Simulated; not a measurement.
A structure relaxed at PBE-D4/def2-SVP, charge 0, singlet:

```tsv
atom	x (Å)	y (Å)	z (Å)
C1	-1.8844	-1.7822	-0.8094
C2	-3.0640	-2.4507	-0.1672
C3	-1.9119	-0.8742	-1.9186
C4	-0.5482	-0.5514	-2.2873
C5	0.3178	-1.2675	-1.4039
C6	-0.4872	-2.0138	-0.4824
C7	-1.5960	0.2830	1.6158
C8	-1.5011	1.9952	-0.4255
C9	0.9391	0.9535	0.5397
C10	1.5732	0.4048	1.6778
C11	2.8831	0.7692	2.0329
C12	3.5961	1.6981	1.2602
C13	2.9816	2.2591	0.1305
C14	1.6711	1.8936	-0.2213
O15	-2.0316	0.2378	2.6993
O16	-1.8725	3.0769	-0.6640
Os17	-0.9272	0.2342	-0.1318
H18	-2.9030	-2.6056	0.9176
H19	-3.2390	-3.4473	-0.6252
H20	-3.9856	-1.8524	-0.2966
H21	-2.8175	-0.5081	-2.4180
H22	-0.2348	0.1010	-3.1104
H23	1.4131	-1.2114	-1.3970
H24	-0.1156	-2.6806	0.3048
H25	1.0393	-0.3235	2.3083
H26	3.3463	0.3234	2.9277
H27	4.6208	1.9870	1.5398
H28	3.5230	2.9952	-0.4848
H29	1.2152	2.3567	-1.1111
```

(1) Give its formula, name or SMILES.

(2) Summarise the bond lengths by kind (pairs closer than 1.2 times the sum of covalent radii, bridged metal pairs left out).

## Answers

(1) Os(C5H4Me)(CO)2Ph (C₁₄H₁₂O₂Os).

(2) 12 × C–C 1.40 to 1.50 Å; 8 × C–Os 1.87 to 2.33 Å; 2 × C–O 1.17 Å; 12 × C–H 1.10 to 1.11 Å. The metal has 8 neighbours: C 2.33 Å, C 2.32 Å, C 2.33 Å, C 2.33 Å, C 2.32 Å, C 1.87 Å, C 1.88 Å, C 2.11 Å.

In the def2 sets Os takes a core potential; there is no spin–orbit coupling. The restricted singlet is unstable towards broken spin symmetry in Hartree–Fock (as tested in another run); at PBE-D4/def2-SVP this wasn't settled.

The PBE-D4/def2-SVP relaxation behind this (29 atoms in its input) took 56 s of wall time on one NVIDIA H100 GPU, with 2 threads of AMD EPYC 7R13. Command: `dft run in.yaml --threads 2 --pin off --events-out ev --progress --plain --max-ram 32768MiB --backend cuda --devices 0, --max-vram 18GiB`. The host and GPU were shared, so the time is rough. The program was a development build.
